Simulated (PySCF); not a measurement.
Someone meant to run PBE0/aug-cc-pVDZ (PySCF) on silicon monoxide (OSi), singlet, at a GFN2-xTB geometry.

Here is a job for PySCF.
```python
from pyscf import gto, scf, dft

mol = gto.Mole()
mol.atom = '''
    Si   -0.00000000   -0.00000000   -0.54858235
    O     0.00000000    0.00000000    0.96001912
'''
mol.basis = 'aug-cc-pvdz'
mol.verbose = 3
mol.build()

mf = dft.RKS(mol)
mf.xc = '25*HF + 0.75*PBE, PBE'
mf.kernel()
```

What the program printed (banner, timings and long lists left out):

```
converged SCF energy = -1160.82783576222
```

**Question.** Find the mistake and give the fix.

**Answer.** Exact exchange was typed in per cent. The run ends without an error, but with the wrong result: -1160.82784 Eh against -364.51981 Eh for the correct input (-796.31 Eh). Signs: functional in use 25*HF + 0.75*PBE, PBE in place of pbe0. Mend: '0.25*HF + 0.75*PBE, PBE'.
```diff
 mf = dft.RKS(mol)
-mf.xc = '25*HF + 0.75*PBE, PBE'
+mf.xc = 'pbe0'
 mf.kernel()
```
